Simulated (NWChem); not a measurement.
System: CH$_{6}$BF$_{2}$N; SMILES of its parts CB(F)F.N

Here is an NWChem input.

```
start job
memory heap 200 mb stack 900 mb global 1100 mb
geometry units angstroms noautosym nocenter noautoz
  B      0.166966    -0.107820     0.000000
  F      0.869559     0.214642     1.149071
  F      0.869559     0.214642    -1.149071
  C     -0.529882    -1.545689     0.000000
  H      0.252887    -2.321416     0.000000
  H     -1.152348    -1.725021    -0.892796
  H     -1.152348    -1.725021     0.892796
  N     -1.045587     1.068758     0.000000
  H     -1.633932     0.995157    -0.829962
  H     -0.597270     1.986923     0.000000
  H     -1.633932     0.995157     0.829962
end
basis spherical
  B library def2-svp
  F library def2-svp
  C library def2-svp
  H library def2-svp
  N library def2-svp
end
dft
  xc pbe0
  iterations 150
end
property
  shielding 8 1 2 4 5 6 8 9 10
end
task dft property
```

Geometry: optimised at PBE0/def2-SVP.

GIAO values for the isolated, static molecule; σ is the absolute isotropic shielding, δ = σ(reference) − σ with the isolated reference molecule computed at the same levels (11B: boron trifluoride, 13C: tetramethylsilane, 19F: trichlorofluoromethane, 1H: tetramethylsilane, 15N: ammonia).

Atoms are numbered as in the input.

### Question
What results follow from this input? (PBE0/def2-SVP, GIAO.) Quantities: basis functions; δ B1 (ppm); δ F2 (ppm); δ C4 (ppm); δ H5 (rotor mean) (ppm); δ N8 (ppm); δ H9 (rotor mean) (ppm).

### Answer
```
Quantity                   Result
-------------------------  ------
number of basis functions     100
δ B1 (ppm)                   -4.8
δ F2 (ppm)                 -134.4
δ C4 (ppm)                    1.2
δ H5 (rotor mean) (ppm)     -0.42
δ N8 (ppm)                   52.9
δ H9 (rotor mean) (ppm)      1.95
```
